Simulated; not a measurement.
A set of 12 reactions (isomerisation), with CCSD(T)/CBS values in kJ/mol:

```json
{"reaction": "`CC(=N)BO` → `BNC(C)=O`", "ΔE": "-9.3"}
{"reaction": "`N=C=CC(=N)O` → `C/N=C(/O)C#N`", "ΔE": "-48.6"}
{"reaction": "`C[SiH](Cl)CF` → `FC([SiH3])CCl`", "ΔE": "204.3"}
{"reaction": "`F[CH](F)[GeH2][SiH3]` → `[CH3][Ge]([F])([F])[SiH3]`", "ΔE": "-312.9"}
{"reaction": "`BC(C)B[SiH3]` → `CBB(C)[SiH3]`", "ΔE": "-36.0"}
{"reaction": "`CNC1C=N1` → `C#CNCN`", "ΔE": "-14.4"}
{"reaction": "`[SiH3]C1CB1Cl` → `B/C([SiH3])=C\\Cl`", "ΔE": "106.1"}
{"reaction": "`CSC#N` → `N=C1CS1`", "ΔE": "81.5"}
{"reaction": "`O=CS[SiH2]O` → `O=C(S)O[SiH3]`", "ΔE": "76.9"}
{"reaction": "`NC1=C[SiH2]1` → `C1=C[SiH2]N1`", "ΔE": "-96.0"}
{"reaction": "`CC(C)(F)F` → `CC(F)CF`", "ΔE": "60.9"}
{"reaction": "`CN([SiH3])[AsH2]` → `NC([SiH3])[AsH2]`", "ΔE": "52.2"}
```

Gas-phase electronic energies from the program, PBE0-D4/def2-TZVP geometries. CCSD(T)/CBS adds triple-zeta CCSD(T) − MP2 to the extrapolated MP2 energy (def2 sets, frozen cores). Double bonds are as drawn, so ΔE can hold a change between cis and trans. DFT in def2-TZVPP. For As, Ge outer-core shells are correlated without core-valence functions, which leaves a few kJ/mol of doubt a bond. Scalar relativity is left out up to krypton. One conformer a species, not always the lowest.

Problem. Give the mean, mean absolute and largest difference (level minus CCSD(T)/CBS, kJ/mol) for: PBE0-D4, ωB97X-V, B2PLYP, PBE, r2SCAN, HF/def2-TZVPP, MP2/def2-TZVPP, SCS-MP2/def2-TZVPP, CCSD(T)/def2-TZVPP, HF/def2-QZVPP, MP2/def2-QZVPP, HF/CBS(def2), MP2/CBS(def2), CCSD/CBS(def2). (Best estimate.)

Solution. The program gave:
```json
{"level": "PBE0-D4", "mean": "1.5", "mean absolute": "11.9", "largest": "-26.0"}
{"level": "ωB97X-V", "mean": "0.9", "mean absolute": "7.9", "largest": "-15.6"}
{"level": "B2PLYP", "mean": "-1.0", "mean absolute": "4.6", "largest": "-10.2"}
{"level": "PBE", "mean": "0.7", "mean absolute": "14.4", "largest": "-28.8"}
{"level": "r2SCAN", "mean": "1.6", "mean absolute": "11.2", "largest": "27.6"}
{"level": "HF/def2-TZVPP", "mean": "-2.6", "mean absolute": "11.2", "largest": "29.3"}
{"level": "MP2/def2-TZVPP", "mean": "0.1", "mean absolute": "5.5", "largest": "-13.6"}
{"level": "SCS-MP2/def2-TZVPP", "mean": "-1.0", "mean absolute": "6.7", "largest": "-18.5"}
{"level": "CCSD(T)/def2-TZVPP", "mean": "-0.1", "mean absolute": "3.0", "largest": "-6.5"}
{"level": "HF/def2-QZVPP", "mean": "-2.9", "mean absolute": "11.7", "largest": "28.5"}
{"level": "MP2/def2-QZVPP", "mean": "0.1", "mean absolute": "5.3", "largest": "-17.7"}
{"level": "HF/CBS(def2)", "mean": "-2.9", "mean absolute": "11.8", "largest": "28.4"}
{"level": "MP2/CBS(def2)", "mean": "0.3", "mean absolute": "5.3", "largest": "-18.2"}
{"level": "CCSD/CBS(def2)", "mean": "-0.1", "mean absolute": "1.9", "largest": "4.2"}
```

The largest T1 diagnostic in the set is 0.016, for `O=CS[SiH2]O` (customary mark 0.02).

CCSD(T)/CBS is a level of theory with its own doubt, and the functionals carry their triple-zeta basis error, so these figures describe this set and don't rank the functionals.

Wall times of runs on species here (7 to 15 atoms): PBE0-D4/def2-TZVPP single point (24 runs), 1.2 to 6 s each on 2 to 4 threads; wB97X-V/def2-TZVPP single point (24 runs), 2.7 to 15 s each on 2 to 4 threads; MP2/def2-QZVPP single point (24 runs), 3.2 to 44 s each on 2 to 4 threads, plus one NVIDIA H100 GPU for 2 of the runs; PBE0-D4/def2-TZVP relaxation (24 runs), 13 to 78 s each on 2 to 4 threads, plus one NVIDIA H100 GPU for 2 of the runs; PBE0-D4/def2-TZVP vibrational analysis (8 runs), 66 s to 3.4 min each on 2 to 4 threads; CCSD(T)/def2-TZVPP single point (24 runs), 4.2 s to 17 min each on 2 to 4 threads, plus one NVIDIA H100 GPU for 2 of the runs. They ran on various AMD EPYC, Arm Neoverse and Intel Xeon processors (where recorded). Some hosts and some GPUs were shared, so the times are rough. The program was a development build.
